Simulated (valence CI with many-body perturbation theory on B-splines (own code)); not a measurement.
**Run record, Cm81+**

Calculated by valence CI with perturbative core correlation (CI+MBPT): five valence electrons over a frozen Dirac-Fock core [Ne], a basis of 11 s, 11 p, 10 d, 8 f, 5 g, 2 h functions for each j, with the one-electron correlation potential Σ1 (screened to all orders), the two-electron term Σ2, the three-electron term Σ3, Breit, model QED; selected single and double excitations, second order for the rest, scaled by the run's own slope (own B-spline code, finite nucleus).

Command, and the settings that its task file holds:

```sh
python run_cv.py task.json out
```

```
atom Cm  Z=96  mass_number=247  rms_radius_fm=5.8153
core [Ne]
valence 3s2 3p3
avg = 1
basis = M
breit = 1
cap = 32000
capref = 2000
cscale = 1
de = 0.0
dress = 0
eps = 2e-08
extrap = 1
h = 0.27
hh = 1
l2 = 3
lcore = 6
maxit = 60
n2 = 5
natural = 1
nlev = 150
nno = [5, 5, 5, 4, 2, 1]
nroot = 36
nsp = [6, 6, 5, 4, 3, 1]
pt2 = 1
qed = 1
rpa = 1
s1 = 1
s2 = 1
s3 = 1
screen = 1
tol = 2e-05
whole = 1
```

Problem. Roughly how long does this run take on one core of Arm Neoverse V1, and how much memory?

Solution. 2.4 min on 1 thread of Arm Neoverse V1, with other jobs on the host, peak memory 1.2 GiB.

Log. The first blocks belong to the next ion, which gives the ionisation energy. Fields: 2J, parity (1 odd), roots, reference size, generating configurations, candidates as configurations/state functions, variational space P, stored matrix elements, Davidson steps; e2 is the range of second-order energies in hartree. The first line gives the box (bohr), its intervals, the orbitals and the steps of their self-consistent field. Window is the range of levels sought, series limit the energy at which the first omitted orbital would enter, core excitation an estimate of the first excitation out of the core, left out the lowest levels not solved, and shifts from estimates the range by which levels moved from their first estimate, all in cm⁻¹.

```
rmax 2.3 intervals 55 orbitals 83 references ['3s2 3p3', '3s2 3p2 3d', '3s 3p4', '3s2 3p 3d2', '3s 3p3 3d'] scf 3 t 1.0
2J=0 par=0 roots 2 ref 24 generators 6 cand 14044/21833 P 2320/3200 nnz 1.4e+06 it 5
2J=0 par=0 roots 2 ref 24 generators 8 cand 14556/24879 P 4093/6033 nnz 3.5e+06 it 5
   second order: generators 8 cand 12783/22046 e2 -0.00004 -0.00001
reference levels 1363, estimated 499, window 28366771 1/cm; series limit 75784728, core excitation 112583652
2J=3 par=1 roots 29 ref 158 generators 21 cand 49031/489110 P 1437/6397 nnz 4.7e+06 it 7
2J=3 par=1 roots 29 ref 158 generators 30 cand 50104/497668 P 5640/31992 nnz 6.3e+07 it 8
   second order: generators 36 cand 71756/975685 e2 -0.01705 -0.00520
2J=3 par=0 roots 25 ref 146 generators 20 cand 50609/499281 P 1466/6566 nnz 4.8e+06 it 7
2J=3 par=0 roots 25 ref 146 generators 32 cand 50134/497405 P 5859/32000 nnz 6e+07 it 9
   second order: generators 39 cand 65571/824055 e2 -0.02195 -0.00476
2J=5 par=0 roots 21 ref 157 generators 17 cand 48608/583577 P 1368/6685 nnz 5.2e+06 it 5
2J=5 par=0 roots 21 ref 157 generators 27 cand 51205/623944 P 5445/31989 nnz 6.3e+07 it 10
   second order: generators 33 cand 53290/690836 e2 -0.02154 -0.00675
2J=5 par=1 roots 26 ref 166 generators 18 cand 48588/608688 P 1219/6397 nnz 5.3e+06 it 8
2J=5 par=1 roots 26 ref 166 generators 27 cand 51220/624063 P 4793/31998 nnz 7e+07 it 9
   second order: generators 35 cand 69078/1099585 e2 -0.01720 -0.00843
2J=1 par=1 roots 18 ref 96 generators 18 cand 45822/272301 P 2080/6400 nnz 3.8e+06 it 7
2J=1 par=1 roots 18 ref 96 generators 28 cand 46215/274473 P 7920/31998 nnz 5.4e+07 it 8
   second order: generators 37 cand 65324/510672 e2 -0.00764 -0.00311
2J=1 par=0 roots 16 ref 92 generators 17 cand 43050/253803 P 2116/6393 nnz 3.7e+06 it 9
2J=1 par=0 roots 16 ref 92 generators 29 cand 44718/268731 P 8346/31999 nnz 5.2e+07 it 9
   second order: generators 33 cand 50065/331655 e2 -0.01173 -0.00281
2J=7 par=0 roots 14 ref 123 generators 12 cand 44955/584259 P 1404/6392 nnz 4.8e+06 it 5
2J=7 par=0 roots 14 ref 123 generators 21 cand 47241/626656 P 5280/32000 nnz 6.4e+07 it 8
   second order: generators 29 cand 57114/901623 e2 -0.01722 -0.00770
2J=9 par=0 roots 7 ref 82 generators 9 cand 41161/506131 P 1691/6399 nnz 4.3e+06 it 5
2J=9 par=0 roots 7 ref 82 generators 16 cand 44844/572740 P 5647/31989 nnz 6.5e+07 it 5
   second order: generators 23 cand 49530/686704 e2 -0.01052 -0.00552
2J=7 par=1 roots 19 ref 139 generators 16 cand 49521/644355 P 1278/6396 nnz 5.3e+06 it 7
...
2J=11 par=1 roots 3 ref 45 generators 10 cand 37755/440756 P 5052/31996 nnz 9.1e+07 it 5
   second order: generators 16 cand 48332/691424 e2 -0.00359 -0.00224
2J=11 par=0 roots 1 ref 37 generators 2 cand 19760/302240 P 1182/6399 nnz 5e+06 it 4
2J=11 par=0 roots 1 ref 37 generators 3 cand 23460/339321 P 3427/31969 nnz 9.4e+07 it 5
   second order: generators 5 cand 29330/393749 e2 -0.00237 -0.00237
2J=13 par=0 roots 1 ref 15 generators 2 cand 17441/218111 P 2041/6398 nnz 4.5e+06 it 4
2J=13 par=0 roots 1 ref 15 generators 3 cand 20024/242813 P 4892/31950 nnz 9.3e+07 it 5
   second order: generators 4 cand 20903/246170 e2 -0.00130 -0.00130
left out: unestimated 41117642, estimated 30019748, shifts from estimates -104 to 219
operators 0.9
```

The Davidson iterations converged.

The last digits are not significant, and no measured levels were compared; by estimate large intervals hold to a few tenths of a per cent, small ones and those within an open d or f shell to about a per cent. Among the levels kept, up to 3400 cm⁻¹ of a level comes from second order outside the variational space, and about a tenth of that is noise between levels of different J, which matters for small intervals.

| Quantity | Value |
| --- | --- |
| Valence energy | -2347.241 hartree |
| Ionisation energy | 11272 eV (NIST: 11270 ± 160 eV (theoretical)) |
| Reference configurations for the orbitals | 3s2 3p3, 3s2 3p2 3d, 3s 3p4, 3s2 3p 3d2, 3s 3p3 3d |
| Radial orbitals | 83 |
| Box radius | 2.298 bohr |
| Largest variational space | 32000 |
| Lowest levels | (3s^2 3p1/2^2 3p3/2) J=3/2 0.0, (3s^2 3p1/2^2 3d3/2) J=3/2 322.3, (3s^2 3p1/2^2 3d5/2) J=5/2 611.9, (3s^2 3p1/2 3p3/2^2) J=3/2 1269.7, (3s^2 3p1/2 3p3/2^2) J=5/2 1284.6, (3s^2 3p1/2 3p3/2^2) J=1/2 1306.7, (3s 3p1/2^2 3p3/2^2) J=5/2 1540.8, (3s^2 3p1/2 3p3/2 3d3/2) J=3/2 [a] 1572.3, (3s 3p1/2^2 3p3/2^2) J=1/2 1582.1, (3s^2 3p1/2 3p3/2 3d3/2) J=5/2 [a] 1586.3, (3s^2 3p1/2 3p3/2 3d3/2) J=1/2 [a] 1592.7, (3s^2 3p1/2 3p3/2 3d3/2) J=3/2 [b] 1595.1, (3s^2 3p1/2 3p3/2 3d3/2) J=7/2 1602.3, (3s^2 3p1/2 3p3/2 3d3/2) J=5/2 [b] 1647.8 eV |

Levels are named by their leading jj configuration (3d3/2^4 stands for four electrons in 3d with j = 3/2), which in mixed levels can hold well under half, so a name can repeat and another be missing. Letters in brackets count levels of one name in rising energy.
